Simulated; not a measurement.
Reactions of C$_{2}$H$_{10}$OSi$_{2}$, SMILES `C[Si](C)(O)[SiH3]`.

Program: an electronic-structure code. Geometries: PBE0-D4/def2-TZVP. ΔE: electronic, gas phase. CCSD(T)/CBS is the MP2 limit (def2-TZVPP, def2-QZVPP) plus CCSD(T) − MP2 in def2-TZVPP, frozen cores. This one scheme is used for every species, atoms too. DFT in def2-TZVPP. No spin–orbit coupling; open shells (•) take unrestricted orbitals. Spin–orbit coupling would lower the free atoms: a little for C, O, Si. Elements past krypton have def2 core potentials. For Ge, Te outer-core shells are correlated without core-valence functions, so the limit isn't a true one: a few kJ/mol of doubt a bond, and 10 to 20 or more in all where bonds break to atoms. Scalar relativity is left out up to krypton. One conformer a species, not always the lowest.

| reaction | CCSD(T)/CBS(def2) (kcal/mol) |
| --- | --- |
| `C[Si](C)(O)[SiH3]` → 2 C• + 10 H• + O• + 2 Si• | ? |
| `C[Si](C)(O)[SiH3]` + `O[SiH2][NH][ZnH]` → `C[Si](O)(O)[SiH3]` + `C[SiH2][NH][ZnH]` | ? |
| `C[Si](C)(O)[SiH3]` + HCl → `C[Si](C)([SiH3])Cl` + H₂O | -4.5 |
| `C[Si](C)(O)[SiH3]` + `CC(Cl)(Cl)Cl` → `C[Si](C)(O)Cl` + `CC([SiH3])(Cl)Cl` | -47.1 |
| `C[Si](C)(O)[SiH3]` + `O[SiH](F)[TeH]` → `C[Te][SiH](O)F` + `C[SiH](O)[SiH3]` | 10.5 |
| `C[Si](C)(O)[SiH3]` + NH₃ → `C[Si](N)(O)[SiH3]` + CH₄ | -15.7 |
| `C[Si](C)(O)[SiH3]` + `O[Si]Cl` → `C[Si](O)(O)[SiH3]` + `C[Si]Cl` | 12.2 |
| `C[Si](C)(O)[SiH3]` → `C[Si]C` + silanol | 57.0 |
| `C[Si](C)(O)[SiH3]` + `O[SiH](F)O[SiH2]F` → `CO[SiH](F)O[SiH2]F` + `C[SiH](O)[SiH3]` | 25.3 |
| `C[Si](C)(O)[SiH3]` + `[OH][GeH2][SiH2]S` → `C[Si](O)([SiH3])S` + `C[SiH2][GeH2][OH]` | ? |

**Question.** Fill in the missing values. (Best estimate.)

**Answer.** Computed: `C[Si](C)(O)[SiH3]` → 2 C• + 10 H• + O• + 2 Si•: +1285.3 kcal/mol; `C[Si](C)(O)[SiH3]` + `O[SiH2][NH][ZnH]` → `C[Si](O)(O)[SiH3]` + `C[SiH2][NH][ZnH]`: +2.2 kcal/mol; `C[Si](C)(O)[SiH3]` + `[OH][GeH2][SiH2]S` → `C[Si](O)([SiH3])S` + `C[SiH2][GeH2][OH]`: -2.3 kcal/mol.

Largest T1 diagnostic: 0.014, for `O[SiH2][NH][ZnH]`.

Wall-clock times of runs on species here (2 to 15 atoms): PBE0-D4/def2-TZVPP single point (25 runs), 0.2 to 11 s each on 2 to 4 threads, plus one NVIDIA H100 GPU for 5 of the runs; PBE0-D4/def2-TZVP vibrational analysis (16 runs), 0.8 s to 5.6 min each on 2 to 4 threads. They ran on various AMD EPYC, Arm Neoverse and Intel Xeon processors (where recorded). Some hosts and some GPUs were shared, and the program was a development build.
